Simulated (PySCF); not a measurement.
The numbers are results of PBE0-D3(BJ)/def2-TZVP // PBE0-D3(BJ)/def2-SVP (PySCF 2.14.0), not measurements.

```python
import json, numpy as np
from pyscf import gto, dft
from fastk import lowrank_exchange
atoms = """
B     -2.720450     0.502583    -0.218275
C     -1.256612     0.267796     0.236583
C     -0.193093     1.347241    -0.118071
C      0.968805     0.511427    -0.660437
C      0.232676    -0.623244    -1.387156
C     -0.563844    -1.055592    -0.148696
C      0.562728    -1.341095     0.853766
C      1.638963    -0.286438     0.476103
S      2.153162     0.641214     1.955187
H     -3.461752    -0.428191    -0.451703
H     -3.169966     1.627453    -0.259442
H     -1.450466     0.277136     1.338644
H      0.113906     1.948832     0.749164
H     -0.558250     2.039087    -0.893050
H      1.690087     1.086191    -1.260189
H     -0.401502    -0.265000    -2.213903
H      0.904551    -1.407528    -1.771221
H     -1.259337    -1.895224    -0.286825
H      0.962461    -2.360067     0.740863
H      0.222192    -1.240640     1.896664
H      2.531839    -0.789464     0.076608
H      3.053904     1.443524     1.345388
"""
def scf(charge, spin, dm0=None):
    mol = gto.M(atom=atoms, basis='def2-tzvp', ecp={}, charge=charge, spin=spin, verbose=4, max_memory=5040)
    mf = dft.KS(mol, xc='pbe0').density_fit(auxbasis="def2-universal-jkfit")
    mf.disp = 'd3bj'
    mf.grids.level = 3
    mf.conv_tol = 1e-8
    mf.max_cycle = 60
    mf.kernel(dm0)
    if not mf.converged:
        mf = mf.newton().run(mf.mo_coeff, mf.mo_occ).undo_soscf()
    return mf
mf = scf(0, 0)
lowrank_exchange(mf)  # same exchange matrices as the stock routine, built faster for response steps
e, occ = np.ravel(mf.mo_energy), np.ravel(mf.mo_occ)
ev = 27.211386245988
occupied, empty = np.sort(e[occ > 0]) * ev, np.sort(e[occ == 0]) * ev
print("highest occupied levels (eV):", np.round(occupied[-6:], 3))
print("lowest empty levels (eV):", np.round(empty[:6], 3))
res = dict(converged=bool(mf.converged), energy=mf.e_tot, dispersion=float(mf.get_dispersion()) if mf.do_disp() else 0.0, nlc=bool(mf.do_nlc()), nao=mf.mol.nao, cycles=mf.cycles,
           occupied=occupied[-8:].tolist(), empty=empty[:8].tolist(), dipole=mf.dip_moment().tolist(), s2=float(mf.spin_square()[0]),
           mulliken=mf.mulliken_pop(verbose=3)[1].tolist(), meta_lowdin=mf.mulliken_meta(verbose=3)[1].tolist())
mf.grids = dft.gen_grid.Grids(mf.mol).set(level=1).build()  # coarser grid for the response steps
for singlet, n in ((True, 6), (False, 3)):
    td = mf.TDA(); td.singlet = singlet; td.nstates = n; td.conv_tol = 1e-4; td.kernel(); td.analyze(verbose=3)
    res["singlets" if singlet else "triplets"] = dict(e=(td.e * ev).tolist(), converged=np.ravel(td.converged).tolist(), f=td.oscillator_strength().tolist() if singlet else None)
dm = mf.make_rdm1()
res["vertical"] = []
for charge, spin in [(1, 1)]:
    ion = scf(charge, spin, np.array([dm / 2, dm / 2]) if dm.ndim == 2 else dm.sum(0))
    res["vertical"].append(dict(charge=charge, spin=spin, energy=ion.e_tot, converged=bool(ion.converged), s2=float(ion.spin_square()[0]), homo=float(np.ravel(ion.mo_energy)[np.ravel(ion.mo_occ) > 0].max() * ev)))
json.dump(res, open("result.json", "w"))
```

Output (fastk is a local helper that only speeds up exchange builds; the second block of atomic charges is the meta-Löwdin one):

```
nuclear repulsion = 539.420726857381
number of shells = 153
number of NR pGTOs = 535
number of NR cGTOs = 363
basis = def2-tzvp
ecp = {}

******** <class 'pyscf.df.df_jk.DFRKS'> ********
method = DFRKS
initial guess = minao
damping factor = 0
level_shift factor = 0
DIIS = <class 'pyscf.scf.diis.CDIIS'>
diis_start_cycle = 1
diis_space = 8
diis_damp = 0
SCF conv_tol = 1e-08
SCF conv_tol_grad = None
SCF max_cycles = 60
direct_scf = False
XC library pyscf.dft.libxc version 7.1.2
    S. Lehtola, C. Steigemann, M. J. T. Oliveira, and M. A. L. Marques,  SoftwareX 7, 1–5 (2018)
XC functionals = pbe0
    C. Adamo and V. Barone,  J. Chem. Phys. 110, 6158 (1999)
    M. Ernzerhof and G. E. Scuseria,  J. Chem. Phys. 110, 5029 (1999)
radial grids:
    Treutler-Ahlrichs [JCP 102, 346 (1995); DOI:10.1063/1.469408] (M4) radial grids

becke partition: Becke, JCP 88, 2547 (1988); DOI:10.1063/1.454033
grids dens level: 3
symmetrized grids: False
small_rho_cutoff = 0
Initial guess from minao.
tot grids = 259256
******** <class 'pyscf.df.df.DF'> ********
auxbasis = def2-universal-jkfit
Calc dispersion correction with DFTD3.
Parameters: xc=pbe0, version=d3bj, atm=False
init E= -698.227480025969
  HOMO = -0.28097661774164  LUMO = -0.112656966545206  gap/eV = 4.58021
cycle= 1 E= -697.161242153579  delta_E= 1.07  |g|= 0.415  |ddm|=  3.7
  HOMO = -0.211834314955215  LUMO = -0.019812505791041  gap/eV = 5.22518
cycle= 2 E= -697.140912239625  delta_E= 0.0203  |g|= 0.521  |ddm|=  1.2
  HOMO = -0.241730008700959  LUMO = -0.0443956016080662  gap/eV = 5.36974
cycle= 3 E= -697.209109410975  delta_E= -0.0682  |g|= 0.0813  |ddm|= 0.684
  HOMO = -0.249774975948878  LUMO = -0.04843037707343  gap/eV = 5.47887
cycle= 4 E= -697.210421071415  delta_E= -0.00131  |g|= 0.0346  |ddm|= 0.136
  HOMO = -0.247962531903642  LUMO = -0.0470543810367197  gap/eV = 5.46699
cycle= 5 E= -697.210679552797  delta_E= -0.000258  |g|= 0.0101  |ddm|= 0.041
  HOMO = -0.247350733883739  LUMO = -0.0469046303186325  gap/eV = 5.45442
cycle= 6 E= -697.210702762455  delta_E= -2.32e-05  |g|= 0.00282  |ddm|= 0.0128
  HOMO = -0.247602040744404  LUMO = -0.046911555594793  gap/eV = 5.46107
cycle= 7 E= -697.210704538029  delta_E= -1.78e-06  |g|= 0.000595  |ddm|= 0.00332
  HOMO = -0.247570064336049  LUMO = -0.04691740152386  gap/eV = 5.46004
cycle= 8 E= -697.210704621358  delta_E= -8.33e-08  |g|= 0.000161  |ddm|= 0.00099
  HOMO = -0.247562158757997  LUMO = -0.0469061991030983  gap/eV = 5.46013
cycle= 9 E= -697.210704627365  delta_E= -6.01e-09  |g|= 3.3e-05  |ddm|= 0.00022
  HOMO = -0.247567888686529  LUMO = -0.0469088475418076  gap/eV = 5.46021
Extra cycle  E= -697.210704627318  delta_E= 4.75e-11  |g|= 3.73e-05  |ddm|= 9.85e-05
converged SCF energy = -697.210704627318
highest occupied levels (eV): [-9.461 -9.22  -8.692 -8.514 -8.055 -6.737]
lowest empty levels (eV): [-1.276  0.465  1.314  1.418  1.671  2.01 ]
Calc dispersion correction with DFTD3.
Parameters: xc=pbe0, version=d3bj, atm=False
Dipole moment(X, Y, Z, Debye):  0.59145, -0.44284, -1.36910
 ** Mulliken atomic charges  **
charge of    0B =     -0.06702
charge of    1C =     -0.16480
charge of    2C =     -0.22759
charge of    3C =      0.06007
charge of    4C =     -0.27590
charge of    5C =      0.06705
charge of    6C =     -0.24837
charge of    7C =     -0.13763
charge of    8S =     -0.24491
charge of    9H =      0.01169
charge of   10H =      0.01593
charge of   11H =      0.08761
charge of   12H =      0.11073
charge of   13H =      0.11219
charge of   14H =      0.10068
charge of   15H =      0.10529
charge of   16H =      0.10690
charge of   17H =      0.10035
charge of   18H =      0.11672
charge of   19H =      0.10899
charge of   20H =      0.11950
charge of   21H =      0.14254
 ** Mulliken atomic charges  **
charge of    0B =      0.01631
charge of    1C =     -0.18924
charge of    2C =     -0.21340
charge of    3C =     -0.07614
charge of    4C =     -0.21302
charge of    5C =     -0.06768
charge of    6C =     -0.21394
charge of    7C =     -0.14211
charge of    8S =     -0.10538
charge of    9H =      0.00591
charge of   10H =      0.00699
charge of   11H =      0.13811
charge of   12H =      0.11830
charge of   13H =      0.10174
charge of   14H =      0.10238
charge of   15H =      0.10326
charge of   16H =      0.10163
charge of   17H =      0.10476
charge of   18H =      0.11073
charge of   19H =      0.10654
charge of   20H =      0.11520
charge of   21H =      0.08904
tot grids = 79896

******** <class 'pyscf.tdscf.rks.TDA'> for <class 'pyscf.df.df_jk.DFRKS'> ********
nstates = 6 singlet
deg_eia_thresh = 1.000e-03
wfnsym = None
conv_tol = 0.0001
eigh lindep = 1e-12
eigh level_shift = 0
eigh max_cycle = 100

Excitation energies (eV)
[4.73023484 5.26565881 5.55184176 5.63395711 6.44570486 6.72394664]

** Singlet excitation energies and oscillator strengths **
Excited State   1:      4.73023 eV    262.11 nm  f=0.0009
Excited State   2:      5.26566 eV    235.46 nm  f=0.0006
Excited State   3:      5.55184 eV    223.32 nm  f=0.0009
Excited State   4:      5.63396 eV    220.07 nm  f=0.0011
Excited State   5:      6.44570 eV    192.35 nm  f=0.0013
Excited State   6:      6.72395 eV    184.39 nm  f=0.0115

******** <class 'pyscf.tdscf.rks.TDA'> for <class 'pyscf.df.df_jk.DFRKS'> ********
nstates = 3 triplet
deg_eia_thresh = 1.000e-03
wfnsym = None
conv_tol = 0.0001
eigh lindep = 1e-12
eigh level_shift = 0
eigh max_cycle = 100

Excitation energies (eV)
[4.66069874 4.71363304 5.00770394]

** Triplet excitation energies and oscillator strengths **
Excited State   1:      4.66070 eV    266.02 nm  f=0.0000
Excited State   2:      4.71363 eV    263.03 nm  f=0.0000
Excited State   3:      5.00770 eV    247.59 nm  f=0.0000

nuclear repulsion = 539.420726857381
number of shells = 153
number of NR pGTOs = 535
number of NR cGTOs = 363
basis = def2-tzvp
ecp = {}

******** <class 'pyscf.df.df_jk.DFUKS'> ********
method = DFUKS
initial guess = minao
damping factor = 0
level_shift factor = 0
DIIS = <class 'pyscf.scf.diis.CDIIS'>
diis_start_cycle = 1
diis_space = 8
diis_damp = 0
SCF conv_tol = 1e-08
SCF conv_tol_grad = None
SCF max_cycles = 60
direct_scf = False
number electrons alpha = 38  beta = 37
XC library pyscf.dft.libxc version 7.1.2
    S. Lehtola, C. Steigemann, M. J. T. Oliveira, and M. A. L. Marques,  SoftwareX 7, 1–5 (2018)
XC functionals = pbe0
    C. Adamo and V. Barone,  J. Chem. Phys. 110, 6158 (1999)
    M. Ernzerhof and G. E. Scuseria,  J. Chem. Phys. 110, 5029 (1999)
radial grids:
    Treutler-Ahlrichs [JCP 102, 346 (1995); DOI:10.1063/1.469408] (M4) radial grids

becke partition: Becke, JCP 88, 2547 (1988); DOI:10.1063/1.454033
grids dens level: 3
symmetrized grids: False
small_rho_cutoff = 0
tot grids = 259256
******** <class 'pyscf.df.df.DF'> ********
auxbasis = def2-universal-jkfit
Calc dispersion correction with DFTD3.
Parameters: xc=pbe0, version=d3bj, atm=False
init E= -697.210704627318
  alpha nocc = 38  HOMO = -0.247563024322226  LUMO = -0.0469070405665057
  beta  nocc = 37  HOMO = -0.296026480073337  LUMO = -0.247563024322226

WARN: HOMO -0.247563024322226 >= LUMO -0.247563024322226

cycle= 1 E= -696.831425813624  delta_E= 0.379  |g|= 0.267  |ddm|= 0.674
  alpha nocc = 38  HOMO = -0.431421837477963  LUMO = -0.28442605140858
  beta  nocc = 37  HOMO = -0.439473412480454  LUMO = -0.430820050406211

WARN: HOMO -0.431421837477963 >= LUMO -0.430820050406211

cycle= 2 E= -696.56263972545  delta_E= 0.269  |g|= 0.607  |ddm|= 1.35
  alpha nocc = 38  HOMO = -0.472192966574436  LUMO = -0.217419023051324
  beta  nocc = 37  HOMO = -0.468336291058553  LUMO = -0.406332424646163
  HOMO = -0.468336291059  LUMO = -0.406332424646  gap/eV = 1.68721
cycle= 3 E= -696.875234109351  delta_E= -0.313  |g|= 0.127  |ddm|= 0.982
  alpha nocc = 38  HOMO = -0.449825485938308  LUMO = -0.18612457101608
  beta  nocc = 37  HOMO = -0.445101121777885  LUMO = -0.39764784604434
  HOMO = -0.445101121778  LUMO = -0.397647846044  gap/eV = 1.29127
cycle= 4 E= -696.885283587322  delta_E= -0.01  |g|= 0.0577  |ddm|= 0.148
  alpha nocc = 38  HOMO = -0.44776415603791  LUMO = -0.19033051422979
  beta  nocc = 37  HOMO = -0.443370853536787  LUMO = -0.39467590784766
  HOMO = -0.443370853537  LUMO = -0.394675907848  gap/eV = 1.32506
cycle= 5 E= -696.887605094467  delta_E= -0.00232  |g|= 0.0288  |ddm|= 0.0937
  alpha nocc = 38  HOMO = -0.445052273778329  LUMO = -0.193480856819317
  beta  nocc = 37  HOMO = -0.443640935722008  LUMO = -0.393682491979682
  HOMO = -0.443640935722  LUMO = -0.39368249198  gap/eV = 1.35944
cycle= 6 E= -696.888187390282  delta_E= -0.000582  |g|= 0.00835  |ddm|= 0.0463
  alpha nocc = 38  HOMO = -0.445511032228104  LUMO = -0.194096986331807
  beta  nocc = 37  HOMO = -0.443951618117842  LUMO = -0.393694510219071
  HOMO = -0.443951618118  LUMO = -0.393694510219  gap/eV = 1.36757
cycle= 7 E= -696.888258484493  delta_E= -7.11e-05  |g|= 0.00311  |ddm|= 0.017
  alpha nocc = 38  HOMO = -0.445686255611648  LUMO = -0.193941142531177
  beta  nocc = 37  HOMO = -0.443866186336009  LUMO = -0.393619958785379
  HOMO = -0.443866186336  LUMO = -0.393619958785  gap/eV = 1.36727
cycle= 8 E= -696.888274763299  delta_E= -1.63e-05  |g|= 0.00375  |ddm|= 0.0114
  alpha nocc = 38  HOMO = -0.446112636675516  LUMO = -0.193601042161692
  beta  nocc = 37  HOMO = -0.443990475317093  LUMO = -0.393534527542254
  HOMO = -0.443990475317  LUMO = -0.393534527542  gap/eV = 1.37298
cycle= 9 E= -696.888289126756  delta_E= -1.44e-05  |g|= 0.00243  |ddm|= 0.00856
  alpha nocc = 38  HOMO = -0.446523264488056  LUMO = -0.192936460504903
  beta  nocc = 37  HOMO = -0.444001164758986  LUMO = -0.393252500924412
  HOMO = -0.444001164759  LUMO = -0.393252500924  gap/eV = 1.38094
cycle= 10 E= -696.888300366467  delta_E= -1.12e-05  |g|= 0.00172  |ddm|= 0.0113
  alpha nocc = 38  HOMO = -0.447024416504434  LUMO = -0.192437370861768
  beta  nocc = 37  HOMO = -0.444152848295616  LUMO = -0.393134533376823
  HOMO = -0.444152848296  LUMO = -0.393134533377  gap/eV = 1.38828
cycle= 11 E= -696.888306038199  delta_E= -5.67e-06  |g|= 0.000504  |ddm|= 0.00903
  alpha nocc = 38  HOMO = -0.447213755642271  LUMO = -0.192255960757969
  beta  nocc = 37  HOMO = -0.444165099970066  LUMO = -0.393077989899069
  HOMO = -0.44416509997  LUMO = -0.393077989899  gap/eV = 1.39015
cycle= 12 E= -696.888307166352  delta_E= -1.13e-06  |g|= 0.000209  |ddm|= 0.00443
  alpha nocc = 38  HOMO = -0.447305469110611  LUMO = -0.192185256866729
  beta  nocc = 37  HOMO = -0.444169650629449  LUMO = -0.393058869191471
  HOMO = -0.444169650629  LUMO = -0.393058869191  gap/eV = 1.39080
cycle= 13 E= -696.888307401136  delta_E= -2.35e-07  |g|= 7.21e-05  |ddm|= 0.00202
  alpha nocc = 38  HOMO = -0.447312953638925  LUMO = -0.192172381706945
  beta  nocc = 37  HOMO = -0.444150119378459  LUMO = -0.393052494124735
  HOMO = -0.444150119378  LUMO = -0.393052494125  gap/eV = 1.39044
cycle= 14 E= -696.888307443512  delta_E= -4.24e-08  |g|= 4.66e-05  |ddm|= 0.000676
  alpha nocc = 38  HOMO = -0.447334318587824  LUMO = -0.192165065459382
  beta  nocc = 37  HOMO = -0.444153747983532  LUMO = -0.393051443223914
  HOMO = -0.444153747984  LUMO = -0.393051443224  gap/eV = 1.39056
cycle= 15 E= -696.888307458512  delta_E= -1.5e-08  |g|= 1.94e-05  |ddm|= 0.000503
  alpha nocc = 38  HOMO = -0.447334102536241  LUMO = -0.192167454376829
  beta  nocc = 37  HOMO = -0.444150198107489  LUMO = -0.393051883420792
  HOMO = -0.444150198107  LUMO = -0.393051883421  gap/eV = 1.39046
cycle= 16 E= -696.888307460838  delta_E= -2.33e-09  |g|= 1.11e-05  |ddm|= 0.000174
  alpha nocc = 38  HOMO = -0.447336117542291  LUMO = -0.192165162299779
  beta  nocc = 37  HOMO = -0.444150918130828  LUMO = -0.393049646372269
  HOMO = -0.444150918131  LUMO = -0.393049646372  gap/eV = 1.39054
Extra cycle  E= -696.888307461106  delta_E= -2.69e-10  |g|= 1.34e-05  |ddm|= 4.99e-05
converged SCF energy = -696.888307461106  <S^2> = 0.75523901  2S+1 = 2.0052322
```

Cost: about 19 core-minutes (a rough figure).
